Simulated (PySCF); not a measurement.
## Structure revision by computed shifts

A compound C₁₀H₁₀O gives the data below (simulated from a calculation) and was assigned the structure `C=C/C=C/C(=C)c1ccco1`.

¹³C{¹H} NMR (computed): δ 152.1 (CH), 148.4 (C), 145.8 (C), 132.9 (CH), 132.7 (CH), 128.6 (CH), 125.8 (CH), 117.2 (CH2), 93.2 (CH), 78.3 (CH2).

¹H NMR (400 MHz, computed): δ 7.56 (m, 1H), 7.56 (m, 1H), 7.48 (m, 1H), 7.47 (m, 1H), 6.21 (m, 1H), 5.86 (m, 1H), 5.57 (m, 1H), 5.55 (m, 1H), 5.48 (m, 1H), 5.20 (m, 1H).

Computed data (PySCF 2.14.0 with density-fitted response routines): PBE0/pcSseg-1 with gauge-including orbitals, GFN2-xTB structure. Single conformer, no solvent, non-relativistic.

Shifts are taken against calculated references (same method and geometry level): TMS for ¹H (31.72 ppm) and ¹³C (186.93 ppm).

Problem. Compare with the shifts computed for the proposed structure, pairing carbons in order of shift.

Solution. Atom-mapped SMILES (the numbers label the heavy atoms): `[CH2:1]=[CH:2]/[CH:3]=[CH:4]/[C:5](=[CH2:6])[c:7]1[cH:8][cH:9][cH:10][o:11]1` (H(Xn): hydrogen on atom n).

| atom | computed for proposal | given list | difference |
| --- | --- | --- | --- |
| C7 | 158.6 | 152.1 | +6.5 |
| C10 | 146.8 | 148.4 | -1.6 |
| C2 | 145.8 | 145.8 | +0.0 |
| C5 | 144.2 | 132.9 | +11.3 |
| C3 | 141.6 | 132.7 | +8.9 |
| C4 | 140.6 | 128.6 | +12.0 |
| C1 | 126.1 | 125.8 | +0.3 |
| C6 | 122.5 | 117.2 | +5.3 |
| C9 | 118.1 | 93.2 | +24.9 |
| C8 | 117.1 | 78.3 | +38.8 |

The rms difference is 16.0 ppm and the largest +38.8 ppm at C8 (aromatic CH). The carbon types in order of shift don't match either: C, CH, CH, C, CH, CH, CH2, CH2, CH, CH for the proposal against CH, C, C, CH, CH, CH, CH, CH2, CH, CH2 in the data. The proposal doesn't fit.

Problem. Which isomer fits?

Solution. `C=C[C@H]1OCc2ccccc21`.

Carbon types of the structure: 2 × C, 6 × CH, 2 × CH2, which accounts for all hydrogens. δC 152.1: alkene CH; an sp2 carbon of a C=C bond. δC 132.9, 132.7, 128.6, 125.8: aromatic CH. δC 117.2: terminal =CH2 carbon; as expected for a trigonal carbon in a double bond. δC 78.3: sp3 CH2 bonded to O, on an aromatic ring; the inductive effect lowers its shielding.

Other isomers checked: C#C/C=C\C=C(/C=C)C(C)=O (rms 23.3 ppm); C=Cc1cccc(C(C)=O)c1 (rms 24.3 ppm).

The data come from this structure; uniqueness wasn't tested.

Shifts are as computed. Against solution values, carbons near 30 ppm lie about +3 ppm off and those near 130 ppm about +5 ppm. Of 1211 compounds with measured shifts, 218 miss one by over three times the rms of a fit or turn the order of signals round; such compounds aren't used in these exercises. Multiplicities follow the n + 1 count of equivalent neighbours, as no J values were calculated; m marks all less simple cases, F and P coupling included.

Timing: 4 timed runs behind this (PBE0/pcSseg-1 NMR shielding; inputs of 21 atoms) took 35 s to 2.9 min of wall time each, on one thread of AMD EPYC 9R45 or Intel Xeon 6975P-C (where recorded). Some hosts were shared with other jobs.
